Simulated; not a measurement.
Reactions of C₂H₆GaNSi (`C#C[SiH](N)[GaH2]`).

Gas-phase electronic energies from the program, PBE0-D4/def2-TZVP geometries. CCSD(T)/CBS is the MP2 limit (def2-TZVPP, def2-QZVPP) plus CCSD(T) − MP2 in def2-TZVPP, frozen cores. This one scheme is used for every species. DFT in def2-TZVPP. For Ga outer-core shells are correlated without core-valence functions, which leaves a few kJ/mol of doubt a bond. Scalar relativity is left out up to krypton. Each species was taken in one conformer, which may not be the lowest. Close contacts that the SMILES don't draw, and that count in the energies: Ga···S 2.70 Å in `N[SiH](S)[GaH2]`.

```
                                                                 reaction  ωB97X-V (eV)  MP2/CBS(def2) (eV)  PBE-D4 (eV)
                       `C#C[SiH](N)[GaH2]` + H₂ → `C#C[SiH2][GaH2]` + NH₃          0.25                0.35         0.25
`C#C[SiH](N)[GaH2]` + `C[SiH](S)Cl` → `N[SiH](S)[GaH2]` + `C#C[SiH](C)Cl`         -0.02               -0.10        -0.14
                            `C#C[SiH](N)[GaH2]` → `C/N=[C]1/[SiH2][GaH]1`          1.72                1.89         1.13
                           `C#C[SiH](N)[GaH2]` → `C#[C][GaH2]` + `N[SiH]`          1.78                1.84         1.79
         `C#C[SiH](N)[GaH2]` + `N[SiH3]` → `C#CN[SiH3]` + `N[SiH2][GaH2]`          0.90                1.08         0.86
                    `C#C[SiH](N)[GaH2]` + H₂O → `N[SiH](O)[GaH2]` + `C#C`         -0.63               -0.55        -0.50
```

(1) Give the CCSD(T)/CBS values in the same order. (An estimate is asked.)

Largest T1 diagnostic: 0.018, for `C/N=[C]1/[SiH2][GaH]1`.

Results:

(1) Computed: 0.27, -0.09, 1.78, 1.70, 1.04, -0.58 eV.

Wall-clock times of runs on species here (2 to 11 atoms): PBE-D4/def2-TZVPP single point (16 runs), 0.1 to 4.7 s each on 2 to 4 threads; PBE0-D4/def2-TZVP vibrational analysis (16 runs), 0.15 s to 3.6 min each on 2 to 4 threads, plus one NVIDIA H100 GPU for one of the runs. They ran on various AMD EPYC and Arm Neoverse processors (where recorded). Some hosts and some GPUs were shared, and the program was a development build.
